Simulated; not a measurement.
One change: `CCBC[SiH3]` becomes `CCB[SeH]`.

PBE0-D4/def2-TZVP geometries, multiplicity 1. Each molecule was computed in one conformer, which needn't be the lowest.

Scalar relativity is left out up to krypton. Spin–orbit coupling is left out; it splits and shifts lone-pair levels of the heavy atoms by tenths of an eV.

| property | `CCBC[SiH3]` |
| --- | --- |
| HOMO energy (PBE/def2-TZVPP) / eV | -7.06 |
| HOMO energy (B3LYP/def2-TZVPP) / eV | -8.24 |
| HOMO energy (PBE0/def2-TZVPP) / eV | -8.42 |
| HOMO–LUMO gap (B3LYP/def2-TZVPP) / eV | 7.14 |
| LUMO energy (PBE0/def2-TZVPP) / eV | -0.89 |
| size of the dipole moment (ωB97M-V/def2-TZVPP) / D | 0.85 |

Question: Give the same properties after the change, and the shifts. (Best estimate.)

Answer: The calculation gave: 
| property | `CCB[SeH]` | shift |
| --- | --- | --- |
| HOMO energy (PBE/def2-TZVPP) / eV | -6.50 | 0.56 |
| HOMO energy (B3LYP/def2-TZVPP) / eV | -7.34 | 0.90 |
| HOMO energy (PBE0/def2-TZVPP) / eV | -7.57 | 0.85 |
| HOMO–LUMO gap (B3LYP/def2-TZVPP) / eV | 6.17 | -0.97 |
| LUMO energy (PBE0/def2-TZVPP) / eV | -0.98 | -0.09 |
| size of the dipole moment (ωB97M-V/def2-TZVPP) / D | 1.18 | 0.33 |

With PBE0 the HOMO rises by 0.85 eV and the LUMO falls by 0.09 eV, so the gap narrows by about 0.94 eV. PBE moves the HOMO by 0.56 eV and ωB97M-V by 1.01 eV. Dipoles are sizes alone; their direction can turn.

Positive LUMOs are unbound, so they and the gaps depend on the basis.

B3LYP here is the variant with VWN-RPA as its local correlation; programs differ in this.

Wall-clock times of runs on species here (11 to 16 atoms): PBE0-D4/def2-TZVPP single point (2 runs), 2.9 to 4.6 s each; B97M-V/def2-TZVPP single point, 14 s; wB97M-V/def2-TZVPP single point (2 runs), 11 to 19 s each; PBE0-D4/def2-TZVP relaxation (2 runs), 18 to 47 s each; PBE0-D4/def2-TZVP vibrational analysis, 5.3 min. They ran on 4 threads of Arm Neoverse V1. The hosts were shared, and the program was a development build.
